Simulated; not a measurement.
System: GaP (charge 0, triplet). 
Coordinates optimised at B3LYP-D3(BJ)/def2-TZVP:
```xyz
2

Ga     0.0000     0.0000    -0.8088
P      0.0000     0.0000     1.6715
```
Charge 0, spin multiplicity 3.

Property: vertical ionisation energy (to the quartet state of charge +1; each state is the SCF solution reached for its spin), in eV. Conventions: valence correlation only, UHF/UKS for unpaired electrons, spin-orbit terms neglected. Frozen are the shells of the preceding noble gas and the d and f shells that filled before the atom's block. Non-relativistic. CBS(X,Y): correlation extrapolated as X^-3; Hartree-Fock from the larger set.

```
level                                 program  vertical ionisation energy (eV)
------------------------------------  -------  -------------------------------
SVWN5/def2-TZVPD                      unnamed                                ?
PBE/def2-TZVPD                        unnamed                                ?
r2SCAN/def2-TZVPD                     unnamed                             7.60
B3LYP/def2-TZVPD                      unnamed                             7.65
PBE0/def2-TZVPD                       unnamed                             7.57
BHLYP/def2-TZVPD                      unnamed                             7.49
CAM-B3LYP/def2-TZVPD                  unnamed                             7.65
wB97M-V/def2-TZVPD                    unnamed                                ?
wB97X-V/def2-TZVPD                    unnamed                             7.63
CCSD/def2-SVPD                        unnamed                             7.24
CCSD/def2-TZVPPD                      unnamed                             7.40
CCSD/def2-QZVPPD                      unnamed                                ?
CCSD/CBS(def2-TZVPPD,def2-QZVPPD)     unnamed                             7.52
CCSD(T)/def2-SVPD                     unnamed                                ?
CCSD(T)/def2-TZVPPD                   unnamed                             7.44
CCSD(T)/def2-QZVPPD                   unnamed                             7.52
CCSD(T)/CBS(def2-TZVPPD,def2-QZVPPD)  unnamed                             7.57
```

Question: What belongs in the gaps?

Answer: 
- SVWN5/def2-TZVPD, vertical ionisation energy (eV): 7.77
- PBE/def2-TZVPD, vertical ionisation energy (eV): 7.58
- wB97M-V/def2-TZVPD, vertical ionisation energy (eV): 7.55
- CCSD/def2-QZVPPD, vertical ionisation energy (eV): 7.47
- CCSD(T)/def2-SVPD, vertical ionisation energy (eV): 7.27
